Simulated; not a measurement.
Reactions of BH₈NOSi₂ (`BO[SiH](N)[SiH3]`).

Calculated with an electronic-structure code (gas phase, PBE0-D4/def2-TZVP geometries, no zero-point term in ΔE). CCSD(T)/CBS is the MP2 limit (def2-TZVPP, def2-QZVPP) plus CCSD(T) − MP2 in def2-TZVPP, frozen cores. This one scheme is used for every species. For Ga, Ge, Se outer-core shells are correlated without core-valence functions, which leaves a few kJ/mol of doubt a bond. Scalar relativity is left out up to krypton. One conformer a species, not always the lowest.

| reaction | HF/CBS(def2) (kcal/mol) | CCSD(T)/CBS(def2) (kcal/mol) |
| --- | --- | --- |
| `BO[SiH](N)[SiH3]` + `[AlH2][O]C[SiH3]` → `[SiH3]C[O][AlH][SiH3]` + `BO[SiH2]N` | -4.0 | -3.5 |
| `BO[SiH](N)[SiH3]` + `CSCN` → `CS[SiH](N)[SiH3]` + `BOCN` | 14.4 | 12.7 |
| `BO[SiH](N)[SiH3]` + `[CH3][Ga]([CH3])[OH]` → `[CH3][Ga]([CH3])[O][SiH3]` + `BO[SiH2]N` | -35.6 | -26.7 |
| `BO[SiH](N)[SiH3]` + `S[CH2][GeH3]` → `N[SiH]([SiH3])S` + `BO[CH2][GeH3]` | 21.2 | 19.8 |
| `BO[SiH](N)[SiH3]` + `C[O][Zn][OH]` → `C[O][Zn][O][SiH3]` + `BO[SiH2]N` | -37.3 | -27.3 |
| `BO[SiH](N)[SiH3]` + H₂ → `N[SiH2][SiH3]` + `BO` | 17.4 | 20.2 |
| `BO[SiH](N)[SiH3]` + `NCN` → `N[SiH](N)[SiH3]` + `BOCN` | 9.7 | 8.7 |
| `BO[SiH](N)[SiH3]` + `OC[SiH2]Cl` → `[SiH3]OC[SiH2]Cl` + `BO[SiH2]N` | -30.7 | -22.5 |
| `BO[SiH](N)[SiH3]` + `BS` → `BS[SiH3]` + `BO[SiH2]N` | -16.6 | -13.3 |
| `BO[SiH](N)[SiH3]` + H₂Se → `N[SiH]([SiH3])[SeH]` + `BO` | 11.3 | 7.3 |

Largest T1 diagnostic: 0.017, for `C[O][Zn][OH]`.

Wall times of runs on species here (2 to 14 atoms): PBE0-D4/def2-TZVPP single point (25 runs), 0.05 to 7.5 s each on 2 to 4 threads, plus one NVIDIA H100 GPU for 3 of the runs; PBE0-D4/def2-TZVP vibrational analysis (19 runs), 0.15 s to 3.9 min each on 2 to 4 threads, plus one NVIDIA H100 GPU for 2 of the runs. They ran on various AMD EPYC, Arm Neoverse and Intel Xeon processors (where recorded). Some hosts and some GPUs were shared, and the program was a development build.
